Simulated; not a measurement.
All-electron atom: Kr III in [Ar] 3d10 4s2 4p4.

Calculated with a radial shooting solver on a logarithmic mesh with Libxc functionals: scalar-relativistic Kohn-Sham, MS2 meta-GGA, spin-polarised, spherical densities, finite nucleus; open shells are filled with parallel spins first; meta-GGA in the generalised Kohn-Sham scheme; Fermi nuclear charge, rms radius 4.1884 fm.

Energy parts (eV):
total: -75889.046
kinetic: 77628.661
electron-nucleus: -182201.910
Hartree: 31289.517
exchange-correlation: -2605.314

Orbitals (lengths in bohr, moments of r in powers of bohr; <r^-3> diverges for s and p1/2):
| orbital | occ. | eigenvalue (eV) | <r> | <r^-3> |
|---|---|---|---|---|
| 1s up | 1 | -14206.30 | 0.04146 | - |
| 1s down | 1 | -14206.13 | 0.04146 | - |
| 2s up | 1 | -1899.252 | 0.1831 | - |
| 2s down | 1 | -1899.216 | 0.1831 | - |
| 2p up | 3 | -1678.185 | 0.1601 | 1493 |
| 2p down | 3 | -1678.030 | 0.1601 | 1493 |
| 3s up | 1 | -294.3512 | 0.5282 | - |
| 3s down | 1 | -294.1903 | 0.5283 | - |
| 3p up | 3 | -223.2416 | 0.5394 | 220.8 |
| 3p down | 3 | -223.0327 | 0.5394 | 220.5 |
| 3d up | 5 | -107.1521 | 0.5554 | 26.83 |
| 3d down | 5 | -106.8598 | 0.5542 | 26.88 |
| 4s up | 1 | -47.9843 | 1.511 | - |
| 4s down | 1 | -45.1368 | 1.507 | - |
| 4p up | 3 | -32.3741 | 1.724 | 21.91 |
| 4p down | 1 | -29.7712 | 1.745 | 21.69 |

The highest occupied level is 4p down at -29.771 eV. For comparison, the ionisation energy in NIST's Atomic Spectra Database is 35.84 eV (measured). In exact Kohn-Sham theory the highest level is minus the ionisation energy, but local and semilocal functionals leave it too shallow, through self-interaction and a potential that decays too fast; potentials with the right tail come closer. The density falls to 0.001 e/bohr^3 at r = 3.46 bohr. Summed over all electrons, <r^2> = 25.57 bohr^2, which gives a Langevin (diamagnetic) susceptibility term of -20.3 x 10^-6 cm^3/mol. Spin moment in Bohr magnetons: 2. The electron density at the nucleus is 5.015e+04 e/bohr^3 (large components only).

Run time: the run behind this took 0.14 s on one thread (processor not recorded).
